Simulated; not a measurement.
The numbers below are computed, except where a source is named.
Species: Ar+. Configuration: [Ne] 3s2 3p5.

Code: a radial shooting solver on a logarithmic mesh with Libxc functionals. Model: Dirac Kohn-Sham, PBE, spin-unpolarised, spherical densities, point nucleus; open shells fill j = l - 1/2 first.

Energy parts (eV):
| part | energy |
|---|---|
| total | -14385.147 |
| kinetic | 14472.913 |
| electron-nucleus | -34121.692 |
| Hartree | 6091.342 |
| exchange-correlation | -827.709 |

Orbitals (lengths in bohr, moments of r in powers of bohr; <r^-3> diverges for s and p1/2):
orbital,occ.,eigenvalue (eV),<r^-3>,<1/r>
1s1/2,2,-3134.154,-,17.69
2s1/2,2,-310.8226,-,3.560
2p1/2,2,-245.2431,-,3.475
2p3/2,4,-243.0067,125.4,3.446
3s1/2,2,-36.6856,-,1.015
3p1/2,2,-22.2419,-,0.8817
3p3/2,3,-22.0435,11.21,0.8762

The highest occupied level is 3p3/2 at -22.043 eV. For comparison, the ionisation energy in NIST's Atomic Spectra Database is 27.630 eV (measured). In exact Kohn-Sham theory the highest level is minus the ionisation energy, but local and semilocal functionals leave it too shallow, through self-interaction and a potential that decays too fast; potentials with the right tail come closer. Summed over all electrons, <r^2> = 20.09 bohr^2, which gives a Langevin (diamagnetic) susceptibility term of -15.9 x 10^-6 cm^3/mol. The density falls to 0.001 e/bohr^3 at r = 3.44 bohr.

Run on one thread of a shared host, so times are rough (Arm Neoverse N1): 0.11 s of CPU time, 0.11 s wall, 13 iterations on 2546 mesh points.

Beside tabulated values, note that spin-unpolarised runs miss the spin-polarisation part of the exchange energy of open shells.
